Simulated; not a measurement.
Species: Rg I. Configuration: [Rn] 5f14 6d10 7s1 (a chosen configuration; the ground configuration is not known).

All-electron calculation, scalar-relativistic Kohn-Sham, r2SCAN, spin-polarised, spherical densities, finite nucleus; open shells are filled with parallel spins first (spin-orbit coupling, left out, can overturn this in heavy ions); meta-GGA in the generalised Kohn-Sham scheme; Fermi nuclear charge, rms radius 6.05 fm (estimated from 0.836 A^(1/3) + 0.57 fm); hard spherical wall at 7 bohr. Program: a radial shooting solver on a logarithmic mesh with Libxc functionals.

Energy parts (hartree):
part                        energy
total                  -45787.0726
kinetic                 60120.1528
electron-nucleus      -121612.7656
Hartree                 16375.9864
exchange-correlation     -670.4462

Orbitals (lengths in bohr, moments of r in powers of bohr; r(90%) holds 90 % of the orbital's charge):
| orbital | occ. | eigenvalue (hartree) | <r> | <r^2> | <1/r> | r(90%) |
|---|---|---|---|---|---|---|
| 1s up | 1 | -6896.636 | 0.009981 | 0.0001452 | 182.8 | 0.0190 |
| 1s down | 1 | -6896.635 | 0.009981 | 0.0001452 | 182.8 | 0.0190 |
| 2s up | 1 | -1399.057 | 0.04189 | 0.002113 | 43.18 | 0.0663 |
| 2s down | 1 | -1399.057 | 0.04189 | 0.002113 | 43.18 | 0.0663 |
| 2p up | 3 | -1057.995 | 0.04205 | 0.002181 | 30.99 | 0.0692 |
| 2p down | 3 | -1057.995 | 0.04205 | 0.002181 | 30.99 | 0.0692 |
| 3s up | 1 | -374.4757 | 0.1093 | 0.01373 | 15.42 | 0.161 |
| 3s down | 1 | -374.4753 | 0.1093 | 0.01373 | 15.42 | 0.161 |
| 3p up | 3 | -283.1687 | 0.1187 | 0.01639 | 12.13 | 0.178 |
| 3p down | 3 | -283.1684 | 0.1187 | 0.01639 | 12.13 | 0.178 |
| 3d up | 5 | -226.4744 | 0.1095 | 0.01400 | 10.92 | 0.169 |
| 3d down | 5 | -226.4742 | 0.1095 | 0.01400 | 10.92 | 0.169 |
| 4s up | 1 | -106.4987 | 0.2332 | 0.06138 | 6.737 | 0.333 |
| 4s down | 1 | -106.4980 | 0.2332 | 0.06138 | 6.737 | 0.333 |
| 4p up | 3 | -76.89315 | 0.2608 | 0.07726 | 5.512 | 0.376 |
| 4p down | 3 | -76.89238 | 0.2608 | 0.07726 | 5.512 | 0.376 |
| 4d up | 5 | -55.22274 | 0.2696 | 0.08346 | 4.929 | 0.397 |
| 4d down | 5 | -55.22196 | 0.2696 | 0.08346 | 4.929 | 0.397 |
| 4f up | 7 | -34.97681 | 0.2564 | 0.07580 | 4.565 | 0.390 |
| 4f down | 7 | -34.97614 | 0.2564 | 0.07580 | 4.565 | 0.390 |
| 5s up | 1 | -27.17603 | 0.4630 | 0.2395 | 3.167 | 0.650 |
| 5s down | 1 | -27.17557 | 0.4629 | 0.2395 | 3.167 | 0.650 |
| 5p up | 3 | -17.43344 | 0.5338 | 0.3195 | 2.604 | 0.755 |
| 5p down | 3 | -17.43276 | 0.5337 | 0.3194 | 2.604 | 0.755 |
| 5d up | 5 | -9.57193 | 0.6028 | 0.4114 | 2.225 | 0.868 |
| 5d down | 5 | -9.57059 | 0.6028 | 0.4114 | 2.225 | 0.868 |
| 6s down | 1 | -4.67848 | 0.9548 | 1.017 | 1.432 | 1.35 |
| 6s up | 1 | -4.67848 | 0.9547 | 1.017 | 1.432 | 1.35 |
| 5f up | 7 | -2.34553 | 0.7298 | 0.6214 | 1.780 | 1.10 |
| 5f down | 7 | -2.34412 | 0.7298 | 0.6213 | 1.780 | 1.10 |
| 6p up | 3 | -2.10330 | 1.204 | 1.629 | 1.091 | 1.73 |
| 6p down | 3 | -2.10274 | 1.201 | 1.618 | 1.093 | 1.72 |
| 7s up | 1 | -0.32819 | 2.522 | 7.171 | 0.5027 | 3.70 |
| 7s down | 0 | -0.28238 | 2.540 | 7.296 | 0.5015 | 3.75 |
| 6d up | 5 | -0.24377 | 1.855 | 4.052 | 0.7027 | 2.88 |
| 6d down | 5 | -0.22448 | 1.830 | 3.943 | 0.7131 | 2.83 |
| 7p up | 0 | 0.01420 | 3.542 | 13.78 | 0.3409 | 5.03 |
| 7p down | 0 | 0.03819 | 3.650 | 14.57 | 0.3264 | 5.14 |
| 7d down | 0 | 0.28021 | 4.388 | 20.77 | 0.2837 | 5.75 |
| 7d up | 0 | 0.28660 | 4.354 | 20.56 | 0.2904 | 5.75 |
| 6f down | 0 | 0.38722 | 4.457 | 20.92 | 0.2421 | 5.75 |
| 6f up | 0 | 0.39196 | 4.407 | 20.54 | 0.2467 | 5.74 |

The highest occupied level is 6d down at -6.108 eV. The configuration is held as typed, so some empty levels lie below it. The spin density at the nucleus is 1539 e/bohr^3 (1s 6, 2s 3, 3s 1, 4s -0, 5s 2, 6s 17, 7s 1510). Spin moment in Bohr magnetons: 1. The pressure on the wall is 0.228 GPa. The density falls to 0.001 e/bohr^3 at r = 4.31 bohr. The electron density at the nucleus is 3.695e+07 e/bohr^3 (large components only).

The calculation behind this needed 0.42 s (wall time) on one thread (processor not recorded).
